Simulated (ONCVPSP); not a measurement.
scandium: ONCV pseudisation with PBE, scalar-relativistic reference atom.

ONCVPSP 4.0.1 was run on this input:

```
# ATOM AND REFERENCE CONFIGURATION
# atsym  z   nc   nv     iexc    psfile
  Sc 21.00    3    2        4      upf
#
#   n    l    f
    1    0    2.00
    2    0    2.00
    2    1    6.00
    3    0    2.00
    3    1    6.00
#
# PSEUDOPOTENTIAL AND OPTIMIZATION
# lmax
    2
#
#   l,   rc,      ep,       ncon, nbas, qcut
    0    1.20    0.00    4    7    5.60
    1    1.85    0.00    4    9    8.00
    2    1.90    0.02    4    9    5.70
#
# LOCAL POTENTIAL
# lloc, lpopt,  rc(5),   dvloc0
    4    4    0.95    6.00
#
# VANDERBILT-KLEINMAN-BYLANDER PROJECTORs
# l, nproj, debl
    0    2    1.10
    1    1    3.90
    2    2    1.40
#
# MODEL CORE CHARGE
# icmod, fcfact, rcfact
    0    0.00    0.00
#
# LOG DERIVATIVE ANALYSIS
# epsh1, epsh2, depsh
   -5.00    5.00    0.04
#
# OUTPUT GRID
# rlmax, drl
    6.00    0.01
#
# TEST CONFIGURATIONS
# ncnf
    4
# nvcnf
#   n    l    f
    4
    3    0    2.00
    3    1    6.00
    3    2    1.00
    4    0    2.00
#
    4
    3    0    2.00
    3    1    6.00
    3    2    1.00
    4    0    1.00
#
    3
    3    0    2.00
    3    1    6.00
    3    2    1.00
#
    3
    3    0    2.00
    3    1    6.00
    3    2    2.00
#
```

Command:

```bash
oncvpsp.x < Sc.dat > Sc.out
```

The program printed (shortened: citation, most of the input echo, consistency checks and plot data are left out):

```
ONCVPSP  (Optimized Norm-Conservinng Vanderbilt PSeudopotential)
scalar-relativistic version 4.0.1

#   n    l    f        energy (Ha)
    1    0    2.00    -1.6279307E+02
    2    0    2.00    -1.8651473E+01
    2    1    6.00    -1.5486456E+01
    3    0    2.00    -3.1762422E+00
    3    1    6.00    -2.3740976E+00

Reference configufation results
  iterations    21
  all-electron total energy (Ha)   -7.62419769D+02

Begin loop to  construct optimized pseudo wave functions
and semi-local pseudopoentials for all angular momenta

WARNING wellstate: negative energy specified for n= 4 l=  0
WARNING scattering state with energy  0.25000000
WARNING will be used for the first projector

   Wellstate for l =  0  n =  5
     eigenvalue =   0.2500
     asymptotic potential =   0.7500
     half-point radius =  2.3534

Calculating optimized projector #   1

 for l=   0

    Fraction of norm inside rc  0.689459
    Optimizing pswf for qcut=   5.59 a_B^-1,  ecut=  15.61 Ha
    Residual kinetic energy error=  1.84D-02 Ha

    Energy error per electron        Cutoff
         Ha          eV             Ha
         0.01000     0.27211       20.00
         0.00100     0.02721       74.17
         0.00010     0.00272       89.16
         0.00001     0.00027      126.26

Calculating optimized projector #   2

 for l=   0

    Fraction of norm inside rc  0.024360
    Optimizing pswf for qcut=   5.59 a_B^-1,  ecut=  15.61 Ha
    Residual kinetic energy error=  3.97D-03 Ha

    Energy error per electron        Cutoff
         Ha          eV             Ha
         0.01000     0.27211       11.98
         0.00100     0.02721       20.76
         0.00010     0.00272       64.34
         0.00001     0.00027       87.89

Calculating optimized projector #   1

 for l=   1

    Fraction of norm inside rc  0.932051
    Optimizing pswf for qcut=   8.01 a_B^-1,  ecut=  32.07 Ha
    Residual kinetic energy error=  1.71D-08 Ha

    Energy error per electron        Cutoff
         Ha          eV             Ha
         0.01000     0.27211       13.43
         0.00100     0.02721       17.89
         0.00010     0.00272       21.75
         0.00001     0.00027       25.08

WARNING wellstate: localized bound state found for n= 3 l= 2
WARNING this state with energy -1.18704319
WARNING will be used for the first projector

   Wellstate for l =  2  n =  5
     eigenvalue =   0.2130
     asymptotic potential =   0.7130
     half-point radius =  4.7427

Calculating optimized projector #   1

 for l=   2

    Fraction of norm inside rc  0.817667
    Optimizing pswf for qcut=   5.70 a_B^-1,  ecut=  16.27 Ha
    Residual kinetic energy error=  4.95D-03 Ha

    Energy error per electron        Cutoff
         Ha          eV             Ha
         0.01000     0.27211       15.05
         0.00100     0.02721       51.43
         0.00010     0.00272       86.06
         0.00001     0.00027      111.97

Calculating optimized projector #   2

 for l=   2

    Fraction of norm inside rc  0.071398
    Optimizing pswf for qcut=   5.70 a_B^-1,  ecut=  16.27 Ha
    Residual kinetic energy error=  6.47D-03 Ha

    Energy error per electron        Cutoff
         Ha          eV             Ha
         0.01000     0.27211       15.35
         0.00100     0.02721       28.35
         0.00010     0.00272       93.42
         0.00001     0.00027      108.78

Construct Vanderbilt / Kleinmman-Bylander projectors

B matrix Hermiticity error, ll=   0
   1   2   -2.1683E-04

  Orthonormal projector coefficients  9.9123E+00  3.3958E+00

B matrix Hermiticity error, ll=   2
   1   2   -6.1307E-05

  Orthonormal projector coefficients -4.8785E+00 -1.8777E+00

Pseudoatom total energy  -44.985287

Diagnostic tests using Vanderbilt-Kleinman-Bylander pseudopotentials
  1 or more projectors used as specified by nproj input data

   l    rcore       rmatch      e in        delta e   norm test  slope test

   0   1.2069625   1.2436085  -3.1762422  -0.0000221   1.0001072   1.0001331
   0   1.2069625   1.2436085   0.2500000   0.0000126   1.0003585   1.0003585

   1   1.8567285   1.9131028  -2.3740976  -0.0000011   0.9999970   0.9999999

   2   1.9016927   1.9594322  -1.1870432  -0.0000040   1.0000509   1.0000582
   2   1.9016927   1.9594322   0.2129568   0.0000146   1.0001157   1.0001157

 Testing for bound ghosts
   n   l    E NL Schr. Eq   E Basis Diag.   E Cutoff

   1   0       -3.176264       -3.175978    129.10

   2   1       -2.374099       -2.374082     88.23

   3   2       -1.187047       -1.186908    122.67

 Testing for highly-localized positive-energy ghosts
       l    <radius>/rc     E Basis Diag.   E Cutoff

       1        0.766253       39.439104     88.23  WARNING - GHOST(+)

Test configuration 0

   n   l     f        eae           eps        diff
   1   0  2.0000 -162.79307468
   2   0  2.0000  -18.65147297
   2   1  6.0000  -15.48645551
   3   0  2.0000   -3.17624219   -3.17626433   -2.21D-05
   3   1  6.0000   -2.37409756   -2.37409865   -1.10D-06

    Total energies and differences
      AE_ref= -7.62419769D+02  AE_tst= -7.62419769D+02  dif=  0.00D+00
      PS_ref= -4.49852872D+01  PS_tst= -4.49852872D+01  dif=  7.11D-15
      PSP excitation error= -7.11D-15

Test configuration 1

psatom: WARNING lschvkbb convergence error n,l,iter=   3   2  52
ea(ii),et,emin,emax -1.506329E-01 -1.355696E-01 -1.355696E-01 -1.355696E-01
run_config: WARNING for fully non-local PS atom, stg. 2
 WARNING no output for configuration 2

Test configuration 2

   n   l     f        eae           eps        diff
   1   0  2.0000 -161.85843306
   2   0  2.0000  -17.68871219
   2   1  6.0000  -14.52609926
   3   0  2.0000   -2.27982166   -2.28800262   -8.18D-03
   3   1  6.0000   -1.49277546   -1.49910989   -6.33D-03
   3   2  1.0000   -0.36630113   -0.37517762   -8.88D-03
   4   0  1.0000   -0.35748841   -0.35685463    6.34D-04

    Total energies and differences
      AE_ref= -7.62419769D+02  AE_tst= -7.63802925D+02  dif= -1.38D+00
      PS_ref= -4.49852872D+01  PS_tst= -4.63751970D+01  dif= -1.39D+00
      PSP excitation error=  6.75D-03

Test configuration 3

   n   l     f        eae           eps        diff
   1   0  2.0000 -162.17493495
   2   0  2.0000  -17.99960394
   2   1  6.0000  -14.83746569
   3   0  2.0000   -2.58722222   -2.59724413   -1.00D-02
   3   1  6.0000   -1.79893168   -1.80692541   -7.99D-03
   3   2  1.0000   -0.65823575   -0.66912206   -1.09D-02

    Total energies and differences
      AE_ref= -7.62419769D+02  AE_tst= -7.63333718D+02  dif= -9.14D-01
      PS_ref= -4.49852872D+01  PS_tst= -4.59065456D+01  dif= -9.21D-01
      PSP excitation error=  7.31D-03

Test configuration 4

   n   l     f        eae           eps        diff
   1   0  2.0000 -161.71102852
   2   0  2.0000  -17.51587007
   2   1  6.0000  -14.35561069
   3   0  2.0000   -2.12696391   -2.13181338   -4.85D-03
   3   1  6.0000   -1.34738351   -1.34945450   -2.07D-03
   3   2  2.0000   -0.25541683   -0.26000047   -4.58D-03

    Total energies and differences
      AE_ref= -7.62419769D+02  AE_tst= -7.63777896D+02  dif= -1.36D+00
      PS_ref= -4.49852872D+01  PS_tst= -4.63592800D+01  dif= -1.37D+00
      PSP excitation error=  1.59D-02
```

The run took about 2.9 s on one core of a shared server CPU.
